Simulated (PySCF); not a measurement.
Al(OH)3(SH2) (AlH₅O₃S), SMILES S.[OH][Al]([OH])[OH] (of its parts, which are bonded in the computed structure), neutral, multiplicity 1. Atoms are numbered in the order given.

```xyz
10

Al     0.5759     0.1696    -0.3172
O      0.5198     1.7714     0.3147
H      1.2409     2.1053     0.8565
O      1.9095    -0.7854     0.1815
H      2.1120    -1.6396    -0.2089
O     -0.2674    -0.1272    -1.7980
H     -0.0339     0.3461    -2.6023
S     -1.5205    -0.6309     0.9650
H     -1.6536     0.6770     1.2931
H     -2.1197    -0.4692    -0.2404
```
Charge 0, spin multiplicity 1.

Coordinates come from a B3LYP-D3(BJ)/def2-SVP optimisation. The structure was generated by enumeration; whether it is a known compound was not checked. The values are those of a single conformer.

Calculation: TDDFT-PBE/def2-SVPD (PySCF 2.14.0).

Vertical excitations. Isolated molecule, no solvent.

| state | energy (eV) | λ (nm) | f | main pairs |
|---|---|---|---|---|
| S1 | 5.50 | 225 | 0.018 | HOMO→LUMO 98 % |
| S2 | 5.57 | 223 | 0.004 | HOMO→LUMO+1 98 % |
| S3 | 5.72 | 217 | 0.025 | HOMO−1→LUMO 93 % |
| S4 | 5.78 | 215 | 0.005 | HOMO−2→LUMO 52 %, HOMO−1→LUMO+1 48 % |
| S5 | 5.79 | 214 | 0.027 | HOMO−1→LUMO+1 48 %, HOMO−2→LUMO 45 % |
| S6 | 5.85 | 212 | 0.005 | HOMO−2→LUMO+1 98 % |
| S7 | 6.29 | 197 | 0.018 | HOMO−3→LUMO 91 % |
| S8 | 6.32 | 196 | 0.004 | HOMO→LUMO+2 84 % |
| S9 | 6.36 | 195 | 0.009 | HOMO−3→LUMO+1 86 % |
| S10 | 6.44 | 193 | 0.029 | HOMO−4→LUMO 97 % |
| T1 | 5.39 | 230 | 0 | HOMO→LUMO 99 % |
| T2 | 5.49 | 226 | 0 | HOMO→LUMO+1 97 % |
| T3 | 5.60 | 221 | 0 | HOMO−1→LUMO 98 % |
| T4 | 5.68 | 218 | 0 | HOMO−2→LUMO 97 % |
Triplets are in the Tamm–Dancoff approximation, which puts them higher than full response would, so one can lie above its singlet here.
